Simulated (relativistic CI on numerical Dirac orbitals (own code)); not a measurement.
# Sensitivity of the levels of Pu29+ to α

Method of calculation: Dirac-Coulomb-Breit CI, KLI orbitals optimised for each configuration, derivatives by finite differences, unscaled Slater integrals, QED left out (own radial code, finite nucleus).

Configuration list (outside the closed core [Kr] 4d10): 4f14 5s2 5p3, 4f14 5s 5p4, 4f14 5s2 5p2 5d, 4f14 5p5, 4f14 5s2 5p 5d2, 4f14 5s 5p3 5d, 4f14 5s2 5p2 5f, 4f12 5s2 5p5. Levels of other configurations are missing.

With x = (α/α₀)² − 1 an excitation energy changes as ω = ω₀ + qx; K = 2q/ω₀ is the relative enhancement. Terms are leading LS components, so labels can repeat.

Lowest level 4f14 5s2 5p3 2P°_3/2.

```tsv
Level	ω₀ (cm⁻¹)	q (cm⁻¹)	K
4f14 5s2 5p3 4S°_3/2	604061	911600	3.02
4f14 5s2 5p3 2D°_5/2	633080	909500	2.87
4f14 5s2 5p3 2P°_1/2	670649	911800	2.72
4f14 5s2 5p2 5d 2D_3/2	900214	44710	0.0993
4f14 5s2 5p2 5d 2D_5/2	1046560	223300	0.427
4f14 5s 5p4 4P_5/2	1199620	991700	1.65
4f14 5s 5p4 2S_1/2	1277328	1.054e+06	1.65
4f14 5s2 5p3 2P°_3/2	1280212	1.824e+06	2.85
4f14 5s 5p4 2P_3/2	1289743	1.038e+06	1.61
4f14 5s2 5p2 5d 2F_5/2	1504634	951500	1.26
4f14 5s2 5p2 5d 4D_1/2	1506852	956700	1.27
4f14 5s2 5p2 5d 4F_3/2	1507099	962000	1.28
4f14 5s2 5p2 5d 2G_7/2	1533918	951700	1.24
```

At this charge energies of transitions that change n are usually good to better than 1 %, and those within a shell (Δn = 0) to a few per cent.
